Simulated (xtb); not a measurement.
xtb input (GFN-FF):

```bash
xtb mol.xyz --gfnff --opt tight --chrg 1 --uhf 0
```
mol.xyz:
```
2

Sn    -0.00000000    -0.00000000    -0.03464737
H      0.00000000     0.00000000     1.73236848
```

Output:

```
           -------------------------------------------------
          |                Calculation Setup                |
           -------------------------------------------------

          ==================== Thresholds ====================
          CN  :   150.00000
          rep :   500.00000
          disp:  2500.00000
          HB1 :   250.00000
          HB2 :   450.00000

          Pauling EN used:
          Z : 1  EN :  2.20
          Z :50  EN :  1.96
          electric field strengths (au): 0.000

           -------------------------------------------------
          |           Force Field Initialization            |
           -------------------------------------------------

          distances ...
          ----------------------------------------
          generating topology and atomic info file ...
          pair mat ...
          computing topology distances matrix with Floyd-Warshall algo ...
          making topology EEQ charges ...
          #fragments for EEQ constrain: 1
          ----------------------------------------
          generating topology and atomic info file ...
          pair mat ...
          computing topology distances matrix with Floyd-Warshall algo ...
          making topology EEQ charges ...
          #fragments for EEQ constrain: 1
          rings ...
          # BATM   0
          # H in HB   1

  atom   neighbors  erfCN metchar sp-hybrid imet pi  qest     coordinates
    1  Sn      1    0.94   0.08         1    0    0   0.764   -0.000000   -0.000000   -0.065474
    2  H       1    0.94   0.02         0    0    0   0.236    0.000000    0.000000    3.273702

          #atoms :   2
          #bonds :   1
          #angl  :   0
          #tors  :   0
          #nmol  :   1
          #optfrag :   1
           -------------------------------------------------
          |                   G F N - F F                   |
          |          A general generic force-field          |
          |                  Version 1.0.3                  |
           -------------------------------------------------
          Number of HB bonds (bound hydrogen)     0
          Number of HB bonds (unbound hydrogen)   0
          Number of XB bonds                      0

 E+G (total)                   0 d,  0 h,  0 min,  0.000 sec
 distance/D3 list               ...        0 min,  0.000 sec (  1.520%)
 non bonded repulsion           ...        0 min,  0.000 sec ( 11.649%)
 dCN                            ...        0 min,  0.000 sec (  2.422%)
 EEQ energy and q               ...        0 min,  0.000 sec ( 15.001%)
 D3                             ...        0 min,  0.000 sec ( 24.787%)
 EEQ gradient                   ...        0 min,  0.000 sec (  4.881%)
 bonds                          ...        0 min,  0.000 sec (  9.894%)
 bend and torsion               ...        0 min,  0.000 sec (  1.023%)
 bonded ATM                     ...        0 min,  0.000 sec (  0.950%)
 HB/XB (incl list setup)        ...        0 min,  0.000 sec ( 15.994%)

         :::::::::::::::::::::::::::::::::::::::::::::::::::::
         ::                     SUMMARY                     ::
         :::::::::::::::::::::::::::::::::::::::::::::::::::::
         :: total energy               1.296999683877 Eh    ::
         :: gradient norm              0.004468516207 Eh/a0 ::
         ::.................................................::
         :: bond energy               -0.091994452882 Eh    ::
         :: angle energy               0.000000000000 Eh    ::
         :: torsion energy             0.000000000000 Eh    ::
         :: repulsion energy           0.002194307401 Eh    ::
         :: electrostat energy         1.386971813794 Eh    ::
         :: dispersion energy         -0.000171984437 Eh    ::
         :: HB energy                  0.000000000000 Eh    ::
         :: XB energy                  0.000000000000 Eh    ::
         :: bonded atm energy          0.000000000000 Eh    ::
         :: external energy            0.000000000000 Eh    ::
         :: add. restraining           0.000000000000 Eh    ::
         :: total charge               1.000000000000 e     ::
         :::::::::::::::::::::::::::::::::::::::::::::::::::::

      -----------------------------------------------------------
     |                   =====================                   |
     |                        A N C O P T                        |
     |                   =====================                   |
     |               Approximate Normal Coordinate               |
     |                Rational Function Optimizer                |
      -----------------------------------------------------------
      -----------------------------------------------------------
     |                   =====================                   |
     |                        A N C O P T                        |
     |                   =====================                   |
     |               Approximate Normal Coordinate               |
     |                Rational Function Optimizer                |
      -----------------------------------------------------------

          ...................................................
          :                      SETUP                      :
          :.................................................:
          :   optimization level             tight          :
          :   max. optcycles                   200          :
          :   ANC micro-cycles                  20          :
          :   degrees of freedom                 1          :
          :.................................................:
          :   RF solver                   davidson          :
          :   write xtbopt.log                true          :
          :   linear (good luck)              true          :
          :   energy convergence         0.1000000E-05 Eh   :
          :   grad. convergence          0.8000000E-03 Eh/α :
          :   maxmium RF displ.          1.0000000          :
          :   Hlow (freq-cutoff)         0.1000000E-01      :
          :   Hmax (freq-cutoff)         5.0000000          :
          :   S6 in model hess.         20.0000000          :
          ...................................................

generating ANC from exact Hessian ...
Using GFN-FF Lindh-Hessian
 Shifting diagonal of input Hessian by    0.0000000000000000
 Lowest  eigenvalues of input Hessian
    0.000000    0.000000    0.000000    0.000000    0.000000    0.138846
 Highest eigenvalues
    0.000000    0.000000    0.000000    0.000000    0.000000    0.138846

........................................................................
.............................. CYCLE    1 ..............................
........................................................................
     iter. time                 ...        0 min,  0.000 sec
 * total energy  :     1.2969997 Eh     change        0.0000000E+00 Eh
   gradient norm :     0.0044685 Eh/α   predicted     0.0000000E+00 (   0.00%)
   displ. norm   :     0.0321501 α      lambda       -0.1436636E-03
   maximum displ.:     0.0321501 α      in ANC's #1, #1, #1, ...

........................................................................
.............................. CYCLE    2 ..............................
........................................................................
     iter. time                 ...        0 min,  0.000 sec
 * total energy  :     1.2969752 Eh     change       -0.2443606E-04 Eh
   gradient norm :     0.0030135 Eh/α   predicted    -0.7190588E-04 ( 194.26%)
   displ. norm   :     0.0129468 α      lambda       -0.3901606E-04
   maximum displ.:     0.0129468 α      in ANC's #1, #1, #1, ...

........................................................................
.............................. CYCLE    3 ..............................
........................................................................
     iter. time                 ...        0 min,  0.000 sec
 * total energy  :     1.2969561 Eh     change       -0.1913780E-04 Eh
   gradient norm :     0.0000465 Eh/α   predicted    -0.1951100E-04 (   1.95%)
   displ. norm   :     0.0002952 α      lambda       -0.9563816E-08
   maximum displ.:     0.0002952 α      in ANC's #1, #1, #1, ...

........................................................................
.............................. CYCLE    4 ..............................
........................................................................
     iter. time                 ...        0 min,  0.000 sec
 * total energy  :     1.2969561 Eh     change       -0.3538452E-08 Eh
   gradient norm :     0.0000225 Eh/α   predicted    -0.4577230E-08 (  29.36%)
   displ. norm   :     0.0000964 α      lambda       -0.2796430E-08
   maximum displ.:     0.0000964 α      in ANC's #1, #1, #1, ...

   *** GEOMETRY OPTIMIZATION CONVERGED AFTER 4 ITERATIONS ***

------------------------------------------------------------------------
 total energy gain   :        -0.0000436 Eh       -0.0273 kcal/mol
 total RMSD          :         0.0137875 a0        0.0073 Å
 total power (kW/mol):        -0.0286031 (step) -317.2694 (real)
------------------------------------------------------------------------

 ANCopt (total)                0 d,  0 h,  0 min,  0.000 sec
 optimizer setup                ...        0 min,  0.000 sec ( 13.241%)
 model hessian                  ...        0 min,  0.000 sec (  3.414%)
 ANC generation                 ...        0 min,  0.000 sec ( 14.999%)
 coordinate transformation      ...        0 min,  0.000 sec (  2.488%)
 single point calculation       ...        0 min,  0.000 sec ( 13.506%)
 optimization log               ...        0 min,  0.000 sec ( 11.706%)
 hessian update                 ...        0 min,  0.000 sec (  1.241%)
 rational function              ...        0 min,  0.000 sec ( 14.591%)

================
 final structure:
================
2
 xtb: 6.7.1 (edcfbbe)
Sn           0.00000000000000        0.00000000000000       -0.02735133372464
H            0.00000000000000        0.00000000000000        1.72507244372464
Note: The following floating-point exceptions are signalling: IEEE_DIVIDE_BY_ZERO IEEE_UNDERFLOW_FLAG IEEE_DENORMAL
normal termination of xtb

 Bond Distances (Angstroems)
 ---------------------------
Sn1-H2=1.7524        H2-Sn1=1.7524
 Sn H  Rav=1.7524 sigma=0.0000  Rmin=1.7524  Rmax=1.7524     1

 selected bond angles (degree)
 --------------------

 selected dihedral angles (degree)
 ---------------------------------

           -------------------------------------------------
          |                Final Singlepoint                |
           -------------------------------------------------
         :::::::::::::::::::::::::::::::::::::::::::::::::::::
         ::                     SUMMARY                     ::
         :::::::::::::::::::::::::::::::::::::::::::::::::::::
         :: total energy               1.296956106479 Eh    ::
         :: gradient norm              0.000022548285 Eh/a0 ::
         ::.................................................::
         :: bond energy               -0.092734350288 Eh    ::
         :: angle energy               0.000000000000 Eh    ::
         :: torsion energy             0.000000000000 Eh    ::
         :: repulsion energy           0.002408592107 Eh    ::
         :: electrostat energy         1.387453717266 Eh    ::
         :: dispersion energy         -0.000171852606 Eh    ::
         :: HB energy                  0.000000000000 Eh    ::
         :: XB energy                  0.000000000000 Eh    ::
         :: bonded atm energy          0.000000000000 Eh    ::
         :: external energy            0.000000000000 Eh    ::
         :: add. restraining           0.000000000000 Eh    ::
         :: total charge               1.000000000000 e     ::
         :::::::::::::::::::::::::::::::::::::::::::::::::::::

           -------------------------------------------------
          |                Property Printout                |
           -------------------------------------------------

molecular dipole:
                 x           y           z       tot (Debye)
 q only:        0.000       0.000       0.619       1.572
           -------------------------------------------------
          |                Geometry Summary                 |
           -------------------------------------------------

      molecular mass/u    :      119.7180533
   center of mass at/Å    :        0.0000000       0.0000000      -0.0125972
  moments of inertia/u·Å² :        0.0000000E+00   0.3069315E+01   0.3069315E+01
rotational constants/cm⁻¹ :             Infinity   0.5492311E+01   0.5492311E+01

optimized geometry written to: xtbopt.xyz

           -------------------------------------------------
          | TOTAL ENERGY                1.296956106479 Eh   |
          | GRADIENT NORM               0.000022548285 Eh/α |
           -------------------------------------------------
########################################################################
[WARNING] Runtime exception occurred
-1- gfnff_setup: Could not read topology file.
########################################################################

------------------------------------------------------------------------
------------------------------------------------------------------------
 total:
 SCF:
 ANC optimizer:
```
